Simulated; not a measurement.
The numbers below are computed, except where a source is named.
Species: neutral niobium. Configuration: [Kr] 4d4 5s1 (the NIST ground configuration). Level of theory: scalar-relativistic Kohn-Sham, LDA (Slater exchange, Perdew-Wang correlation), spin-polarised, spherical densities, point nucleus; open shells are filled with parallel spins first (spin-orbit coupling, left out, can overturn this in heavy ions) (a radial shooting solver on a logarithmic mesh with Libxc functionals).

Local quantities along the radius. ELF = 1/(1 + alpha^2) is the electron localisation function; alpha = (tau - tau_W)/tau_unif compares the Pauli kinetic energy density with that of the uniform gas (summed over spins); -r V(r) is the screened charge that the Kohn-Sham potential of spin up presents (atomic units); r v_xc is r times the local exchange-correlation potential of spin up (hartree bohr); 4 pi r^2 rho is in e/bohr. tau is taken from the large components.

| r (bohr) | ELF | alpha | -r V(r) | r v_xc | 4 pi r^2 rho |
|---|---|---|---|---|---|
| 0.001895 | 1.000 | 0.02147 | 40.65 | -0.07048 | 2.394 |
| 0.002548 | 1.000 | 0.02235 | 40.52 | -0.09225 | 3.992 |
| 0.003426 | 0.999 | 0.02411 | 40.36 | -0.1200 | 6.535 |
| 0.004606 | 0.999 | 0.02716 | 40.13 | -0.1548 | 10.44 |
| 0.006193 | 0.999 | 0.03231 | 39.83 | -0.1976 | 16.12 |
| 0.008326 | 0.998 | 0.04116 | 39.43 | -0.2485 | 23.82 |
| 0.01119 | 0.997 | 0.05729 | 38.90 | -0.3064 | 33.17 |
| 0.01505 | 0.992 | 0.08933 | 38.22 | -0.3682 | 42.74 |
| 0.02023 | 0.975 | 0.1603 | 37.34 | -0.4281 | 49.81 |
| 0.0272 | 0.899 | 0.3356 | 36.22 | -0.4784 | 51.52 |
| 0.03658 | 0.630 | 0.7657 | 34.84 | -0.5156 | 47.70 |
| 0.04917 | 0.335 | 1.409 | 33.14 | -0.5539 | 43.70 |
| 0.06611 | 0.370 | 1.304 | 31.10 | -0.6296 | 47.47 |
| 0.08889 | 0.652 | 0.7310 | 28.71 | -0.7471 | 58.70 |
| 0.1195 | 0.773 | 0.5418 | 25.96 | -0.8474 | 63.18 |
| 0.1607 | 0.577 | 0.8557 | 22.91 | -0.8768 | 51.27 |
| 0.216 | 0.280 | 1.604 | 19.61 | -0.8922 | 39.34 |
| 0.2904 | 0.525 | 0.9508 | 16.20 | -1.027 | 44.14 |
| 0.3905 | 0.772 | 0.5439 | 12.87 | -1.157 | 46.53 |
| 0.525 | 0.662 | 0.7148 | 9.932 | -1.109 | 29.66 |
| 0.7058 | 0.219 | 1.890 | 7.472 | -0.9606 | 13.38 |
| 0.949 | 0.454 | 1.097 | 5.449 | -1.009 | 10.42 |
| 1.276 | 0.768 | 0.5498 | 3.776 | -1.106 | 9.248 |
| 1.715 | 0.591 | 0.8315 | 2.511 | -1.065 | 5.198 |
| 2.306 | 0.365 | 1.318 | 1.677 | -0.9604 | 2.293 |
| 3.101 | 0.384 | 1.266 | 1.167 | -0.8696 | 1.100 |
| 4.169 | 0.394 | 1.240 | 0.8371 | -0.7476 | 0.4762 |
| 5.605 | 0.221 | 1.876 | 0.5723 | -0.5557 | 0.1306 |
| 7.535 | 0.037 | 5.081 | 0.3358 | -0.3342 | 0.01797 |
| 10.13 | 0.001 | 27.89 | 0.1526 | -0.1525 | 0.001024 |

On this mesh the ELF has minima near r = 0.057, 0.22, 0.71, 2.7 bohr, which separate the shells, and maxima near 0.12 (0.77), 0.39 (0.77), 1.3 (0.77), 3.6 (0.41).

Self-consistent cycle (total energy in hartree, residual of the potential): 1: -3815.212548, 2e+00; 2: -3815.523336, 1e+00; 3: -3815.632870, 3e-01; 4: -3815.646221, 3e-02; 5: -3815.646035, 2e-02; 6: -3815.645939, 2e-03; 7: -3815.645938, 4e-05; 8: -3815.645938, 4e-05; 9: -3815.645938, 3e-06; 10: -3815.645938, 2e-06; 11: -3815.645938, 5e-07; 12: -3815.645938, 3e-08; 13: -3815.645938, 4e-09.

Timing: the run behind this took 0.27 s of wall time on one thread of Arm Neoverse N1. The host was shared, so the time is rough.
